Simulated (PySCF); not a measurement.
Species: C3H7ClSi.
SMILES with atom numbers: `[CH2:1]=[CH:2][SiH2:3][CH2:4][Cl:5]` (hydrogens: H6, H7 on C1; H8 on C2; H9, H10 on Si3; H11, H12 on C4)

The calculation used PBE0-D3(BJ)/def2-SVP geometry optimisation, gas phase in PySCF 2.14.0.

Task: Give the optimised bond lengths and angles.

Result: 
```json
{"bond": "C1=C2", "length (bohr)": "2.528", "order": "double"}
{"bond": "C2–Si3", "length (bohr)": "3.524", "order": "single"}
{"bond": "Si3–C4", "length (bohr)": "3.584", "order": "single"}
{"bond": "C4–Cl5", "length (bohr)": "3.392", "order": "single"}
{"bond": "C1–H6", "length (bohr)": "2.071", "order": "single"}
{"bond": "C1–H7", "length (bohr)": "2.071", "order": "single"}
{"bond": "C2–H8", "length (bohr)": "2.075", "order": "single"}
{"bond": "Si3–H9, Si3–H10", "length (bohr)": "2.827", "order": "single"}
{"bond": "C4–H11, C4–H12", "length (bohr)": "2.078", "order": "single"}
```

Bonds in one row agree within 0.02 bohr and their mean is given. Orders are formal, as drawn. A selection of angles:
```json
{"angle": "C2–C1–H6", "degrees": "121.7"}
{"angle": "C2–C1–H7", "degrees": "122.1"}
{"angle": "H6–C1–H7", "degrees": "116.1"}
{"angle": "C1–C2–Si3", "degrees": "123.6"}
{"angle": "C1–C2–H8", "degrees": "118.6"}
{"angle": "Si3–C2–H8", "degrees": "117.8"}
{"angle": "C2–Si3–C4", "degrees": "109.7"}
{"angle": "C2–Si3–H9", "degrees": "109.4"}
{"angle": "C2–Si3–H10", "degrees": "111.8"}
{"angle": "C4–Si3–H9", "degrees": "109.1"}
{"angle": "C4–Si3–H10", "degrees": "107.4"}
{"angle": "H9–Si3–H10", "degrees": "109.4"}
{"angle": "Si3–C4–Cl5", "degrees": "109.0"}
{"angle": "Si3–C4–H11", "degrees": "112.2"}
{"angle": "Cl5–C4–H11", "degrees": "107.8"}
{"angle": "H11–C4–H12", "degrees": "108.2"}
```

Torsions: C1–C2–Si3–C4 -126° (anticlinal); C2–Si3–C4–Cl5 -60° (synclinal). The mirror-image conformer, all signs reversed, is as good.

Si3 (SiH2 silicon) is tetrahedral (angles from 107.4° to 111.8°). The 2 C–Si bonds span 1.865 Å (C2–Si3, drawn single) to 1.897 Å (Si3–C4, drawn single), a spread of 0.032 Å.

Point group: C1 (no symmetry element, even within 0.4 Å). Stationary, but not proved a minimum. The numbers are those of one conformer.

The run took 30 s wall on Arm Neoverse V2, one thread, no GPU, shared host, and the process peaked at 0.46 GiB of memory. These figures are those of the optimisation.
